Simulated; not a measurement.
Values are calculated unless marked as measured or tabulated.
All-electron atom: the bohrium ion Bh3+ in [Rn] 5f14 6d4.

Level of theory: scalar-relativistic Kohn-Sham, TASK exchange with Perdew-Wang LDA correlation, spin-polarised, spherical densities, finite nucleus; open shells are filled with parallel spins first (spin-orbit coupling, left out, can overturn this in heavy ions); meta-GGA in the generalised Kohn-Sham scheme; Fermi nuclear charge, rms radius 5.97 fm (estimated from 0.836 A^(1/3) + 0.57 fm) (a radial shooting solver on a logarithmic mesh with Libxc functionals).

Energy parts (Ry):
total: -82962.6222
kinetic: 105826.7641
electron-nucleus: -217346.3394
Hartree: 29796.1463
exchange-correlation: -1239.1932

Orbitals (lengths in bohr, moments of r in powers of bohr):
| orbital | occ. | eigenvalue (Ry) | <r> |
|---|---|---|---|
| 1s up | 1 | -12501.70 | 0.01069 |
| 1s down | 1 | -12501.70 | 0.01069 |
| 2s up | 1 | -2494.447 | 0.04484 |
| 2s down | 1 | -2494.434 | 0.04484 |
| 2p up | 3 | -1933.784 | 0.04413 |
| 2p down | 3 | -1933.773 | 0.04413 |
| 3s up | 1 | -662.5841 | 0.1165 |
| 3s down | 1 | -662.5811 | 0.1165 |
| 3p up | 3 | -511.6039 | 0.1247 |
| 3p down | 3 | -511.6012 | 0.1247 |
| 3d up | 5 | -410.4409 | 0.1147 |
| 3d down | 5 | -410.4334 | 0.1147 |
| 4s up | 1 | -186.1649 | 0.2491 |
| 4s down | 1 | -186.1577 | 0.2491 |
| 4p up | 3 | -137.0507 | 0.2758 |
| 4p down | 3 | -137.0443 | 0.2758 |
| 4d up | 5 | -98.36738 | 0.2847 |
| 4d down | 5 | -98.35885 | 0.2847 |
| 4f up | 7 | -61.03079 | 0.2721 |
| 4f down | 7 | -61.02237 | 0.2721 |
| 5s up | 1 | -47.53401 | 0.4978 |
| 5s down | 1 | -47.51547 | 0.4979 |
| 5p up | 3 | -31.40647 | 0.5710 |
| 5p down | 3 | -31.39190 | 0.5711 |
| 5d up | 5 | -17.58813 | 0.6505 |
| 5d down | 5 | -17.57525 | 0.6504 |
| 5f up | 7 | -4.85353 | 0.8322 |
| 5f down | 7 | -4.80283 | 0.8214 |
| 6s up | 1 | -9.61862 | 1.059 |
| 6s down | 1 | -9.54801 | 1.050 |
| 6p up | 3 | -5.57073 | 1.331 |
| 6p down | 3 | -5.36515 | 1.297 |
| 6d up | 4 | -2.37242 | 1.852 |

The highest occupied level is 6d up at -32.278 eV. The density falls to 0.001 e/bohr^3 at r = 3.55 bohr.

Empty levels of this run are not shown, since the potential may be unsettled where no density lies.

Cost: the run behind this took 0.4 s of wall time on one thread (processor not recorded).
